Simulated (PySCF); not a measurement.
C$_{3}$H$_{9}$OSi, charge +1, singlet, at a GFN2-xTB geometry (a state made from the parent by changing its charge).

The PySCF input:
```python
from pyscf import gto, scf, dft

mol = gto.M(
    atom='''
C     2.190902   -0.871421    0.223980
O     1.089555    0.014586    0.213564
Si   -0.452737    0.161364   -0.049724
C    -0.928348    1.938639    0.292345
C    -1.514130   -1.280166   -0.614797
H     2.203411   -1.485962   -0.674627
H     2.138139   -1.509466    1.105658
H     3.094677   -0.264860    0.267863
H    -1.379969    2.406729   -0.580926
H    -1.658739    2.008200    1.097056
H    -0.054264    2.527349    0.578178
H    -1.415792   -2.136999    0.056227
H    -1.224479   -1.621626   -1.611355
H    -2.571646   -1.021452   -0.659606
''',
    basis='def2-svp',
    charge=1,
    spin=0,
    verbose=4,
)

mf = dft.RKS(mol)
mf.xc = 'pbe0'
mf.grids.atom_grid = (99, 590)
mf.grids.prune = None
mf.kernel()
```

Question: Estimate the Mulliken (on the basis functions themselves) charges in atom order that PBE0/def2-SVP in PySCF returns for this input.

Answer: C1 0.12, O2 -0.42, Si3 0.90, C4 -0.37, C5 -0.41, H6 0.08, H7 0.09, H8 0.10, H9 0.14, H10 0.14, H11 0.15, H12 0.15, H13 0.15, H14 0.15

Question: What nuclear repulsion energy does PBE0/def2-SVP give?

Answer: 235.2428 Eh

Question: Give the number of basis functions at the level PBE0/def2-SVP.

Answer: 119

Question: Predict the HOMO-LUMO gap from PBE0/def2-SVP.

Answer: 7.03 eV

Question: Predict the HOMO energy from PBE0/def2-SVP.

Answer: -13.85 eV

Question: Give the total energy at the level PBE0/def2-SVP.

Answer: -483.6367 Eh

Question: Roughly what does it cost on one core?

Answer: about 30 core-seconds (a rough figure).
